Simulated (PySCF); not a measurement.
In(H)2(Cl)(HOMe) (CH6ClInO), SMILES CO.[Cl][InH2] (of its parts, which are bonded in the computed structure), neutral, multiplicity 1.

Geometry: PBE0-D3(BJ)/def2-SVP. The def2 effective core potentials stand for the cores of In; spin–orbit coupling is left out.

These are PBE0-D3(BJ)/def2-SVP in PySCF 2.14.0 values and carry that method's errors.

Frequencies are harmonic and unscaled.

Computed harmonic wavenumbers and intensities:
```
mode  ν (cm⁻¹)  IR (km/mol)    moving atoms (share of kinetic energy)
----  --------  -----------  ----------------------------------------
1           64          6.2           C 32 %, H 31 %, Cl 21 %, O 13 %
2          113          4.7  H 34 %, C 22 %, Cl 18 %, In 16 %, O 11 %
3          121          2.3                            H 75 %, C 14 %
4          185          6.8           O 48 %, H 22 %, C 12 %, Cl 11 %
5          266         33.4           O 57 %, H 20 %, In 10 %, Cl 9 %
6          326         31.0                  Cl 50 %, H 34 %, In 13 %
7          337         26.3           H 54 %, Cl 20 %, O 18 %, In 8 %
8          413         38.8                                    H 94 %
9          574        100.5                                    H 96 %
10         595        182.6                                    H 99 %
11         700        213.8                                    H 93 %
12        1101         96.9                    C 47 %, O 44 %, H 10 %
13        1121         64.2                            H 86 %, C 10 %
14        1181          0.6                            H 76 %, C 19 %
15        1380         60.9                     H 80 %, C 12 %, O 8 %
16        1467          4.0                            H 90 %, C 10 %
17        1471         11.6                                    H 95 %
18        1487          8.0                                    H 96 %
19        1827        131.0                                    H 99 %
20        1849        187.6                                    H 99 %
21        3050         36.2                                    H 97 %
22        3145         17.4                            H 90 %, C 10 %
23        3184          7.9                            H 90 %, C 10 %
24        3643        213.9                                    H 94 %
```
